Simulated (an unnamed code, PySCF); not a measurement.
Atom: thallium atom, Tl, net charge 0, doublet state.

Property: ionisation energy (to the singlet state of charge +1; each state is the SCF solution reached for its spin), in eV. Conventions: valence correlation only, UHF/UKS for unpaired electrons, spin-orbit terms neglected. The frozen core is the preceding noble-gas configuration, with the filled d and f shells of earlier blocks. Elements after Kr use the def2 effective core potentials (scalar-relativistic). CBS(X,Y): correlation extrapolated as X^-3; Hartree-Fock from the larger set. [CCSD(T)-MP2]/basis is that difference in the basis named.

| level | program | ionisation energy (eV) |
|---|---|---|
| HF/def2-TZVPPD | unnamed code | 5.01 |
| HF/def2-QZVPPD | unnamed code | 5.01 |
| SVWN5/def2-TZVPD | unnamed code | 5.58 |
| PBE/def2-TZVPD | unnamed code | 5.42 |
| B3LYP/def2-TZVPD | unnamed code | 5.50 |
| wB97M-V/def2-TZVPD | unnamed code | 5.40 |
| wB97X-V/def2-TZVPD | unnamed code | 5.34 |
| B2PLYP/def2-TZVPD | unnamed code | 5.33 |
| MP2/def2-SVPD | unnamed code | 5.12 |
| MP2/def2-TZVPPD | unnamed code | 5.18 |
| RI-MP2/def2-TZVPPD | unnamed code | 5.18 |
| SCS-MP2/def2-SVPD | unnamed code | 5.10 |
| SCS-MP2/def2-QZVPPD | unnamed code | 5.19 |
| CCSD/def2-SVPD | unnamed code | 5.17 |
| CCSD/def2-TZVPPD | unnamed code | 5.22 |
| CCSD/CBS(def2-TZVPPD,def2-QZVPPD) | unnamed code | 5.25 |
| CCSD(T)/def2-TZVPPD | unnamed code | 5.23 |
| RI-MP2/CBS(def2-TZVPPD,def2-QZVPPD)+[CCSD(T)-MP2]/def2-SVPD | unnamed code | 5.28 |
| RI-MP2/CBS(def2-TZVPPD,def2-QZVPPD)+[CCSD(T)-MP2]/def2-TZVPPD | unnamed code | 5.28 |
| RI-MP2/CBS(def2-TZVPPD,def2-QZVPPD)+[CCSD(T)-MP2]/def2-QZVPPD | unnamed code | 5.28 |
| CCSD(T)/CBS(def2-TZVPPD,def2-QZVPPD) | unnamed code | 5.27 |

For comparison, minus the highest occupied orbital energy (PySCF): 2.42 eV at M06-L/def2-TZVPD, 5.24 eV at HF/def2-TZVPD, 3.86 eV at MN15/def2-TZVPD.

The unnamed code is a first-principles code.
